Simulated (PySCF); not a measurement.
Several molecules and their computed UV-vis stick spectra, shuffled. Method: PySCF, TDDFT wB97X-D/def2-SVPD, vertical, gas phase, core orbitals frozen in the response. Geometries: PBE0-D3(BJ)/def2-SVP; one conformer of each isolated species. Triplets are in the Tamm–Dancoff approximation. Relativistic effects are left out although some hold elements past zinc. Ions are computed without counter-ions or solvent.

A. `[O+]#[C-]->[Cu][OH]`
B. `C=C(Cl)[Se]C`
C. `P[SiH2]C1CCC1`
D. `O=C([O-])c1cccs1`

Lowest singlet levels (six at most, fewer where fewer were computed) with oscillator strengths:

1. 277 nm (f 0.000); 274 nm (f 0.000); 235 nm (f 0.003); 230 nm (f 0.156); 215 nm (f 0.083); 209 nm (f 0.009)
2. 319 nm (f 0.000); 305 nm (f 0.020); 303 nm (f 0.019); 280 nm (f 0.047); 252 nm (f 0.003); 243 nm (f 0.000); T1 3.65 eV
3. 268 nm (f 0.019); 230 nm (f 0.074); 207 nm (f 0.022); 195 nm (f 0.037); 191 nm (f 0.040); 187 nm (f 0.148); T1 3.78 eV
4. 189 nm (f 0.012); 183 nm (f 0.033); 174 nm (f 0.309); 165 nm (f 0.016); 163 nm (f 0.003); 160 nm (f 0.019); T1 5.78 eV

Problem. Match each spectrum to its molecule.

Solution. 1 = D, 2 = A, 3 = B, 4 = C.
- A: S1 at 3.89 eV, HOMO→LUMO (88%), HOMO-6→LUMO (9%); for S1 the Löwdin share of copper is 16% in HOMO and 22% in LUMO; HOMO -9.06 and LUMO -0.61 eV; point group Cs, 2 of its 6 listed states under f = 0.0005.
- B: S1 at 4.63 eV, HOMO→LUMO (76%), HOMO→LUMO+1 (14%); Löwdin shares by element: HOMO selenium 61%, carbon 31%; LUMO carbon 51% or more, selenium 23%, chlorine 9% (atoms not listed hold the other 17%); HOMO -8.28 and LUMO 1.01 eV.
- C: S1 at 6.55 eV, HOMO→LUMO+2 (74%); Löwdin shares by element: HOMO phosphorus 62%, silicon 16%, hydrogen 12% or more; LUMO silicon 30%, phosphorus 24%, hydrogen 14% or more (atoms not listed hold the other 32%); HOMO -9.15 and LUMO 1.91 eV.
- D: S1 at 4.48 eV, HOMO→LUMO (86%); Löwdin shares by element: HOMO oxygen 87%, carbon 6% or more; LUMO carbon 51% or more, sulfur 22% (atoms not listed hold the other 27%); HOMO -4.10 and LUMO 4.74 eV; point group Cs, 2 of its 6 listed states under f = 0.0005.

Cost: 4 timed runs behind this (TDDFT wB97X-D/def2-SVPD; inputs of 5 to 17 atoms) needed 41 to 98 s of wall time each, on one thread (processor not recorded).
